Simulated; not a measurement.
Ga(NMe3)F3 (C₃H₉F₃GaN), relaxed as a singlet with RKS PBE-D4/def2-SVP, starting from the GFN2-xTB geometry. Force threshold 0.02 eV/Å.

Start:

```xyz
17

Ga    0.9912    0.8716   -1.4104
N    -0.0805   -0.0713    0.1150
C    -0.7922    0.9449    0.8866
C    -1.0311   -1.0044   -0.4850
C     0.8561   -0.7909    0.9746
H    -1.3650    0.4880    1.6992
H    -1.4667    1.4914    0.2258
H    -0.0712    1.6520    1.2994
H    -1.6999   -0.4572   -1.1512
H    -0.4864   -1.7409   -1.0776
H    -1.6172   -1.5145    0.2854
H     1.4040   -1.5210    0.3773
H     1.5737   -0.0847    1.3946
H     0.3277   -1.3022    1.7850
F     2.0681    1.8694   -0.4685
F    -0.3059    1.6826   -2.2468
F     1.6953   -0.5128   -2.2034
```

```tsv
step	energy (eV)	largest force component (eV/Å)	SCF passes
1	-65242.5321	0.913	20
2	-65242.6367	0.433	21
3	-65242.6550	0.085	21
4	-65242.6558	0.044	21
5	-65242.6560	0.014	22
```

Force components are those of the run's own axes.

End:

Cartesian coordinates in Å:
```
Ga 0.967 0.850 -1.375
N -0.095 -0.083 0.134
C -0.795 0.977 0.897
C -1.050 -1.013 -0.512
C 0.886 -0.805 0.978
H -1.390 0.539 1.728
H -1.459 1.530 0.206
H -0.042 1.680 1.300
H -1.712 -0.433 -1.181
H -0.480 -1.738 -1.124
H -1.655 -1.551 0.250
H 1.428 -1.535 0.347
H 1.616 -0.076 1.377
H 0.377 -1.331 1.815
F 2.039 1.898 -0.419
F -0.355 1.648 -2.258
F 1.719 -0.558 -2.162
```

By distances, no bond broke or formed. The bond that changes most is Ga1–F16, from 1.74 to 1.78 Å (atoms count from 1).

No frequencies were taken in this run, so the end may be a saddle point.

Hardware: 4 threads of AMD EPYC on a shared host. Wall time 35 s.
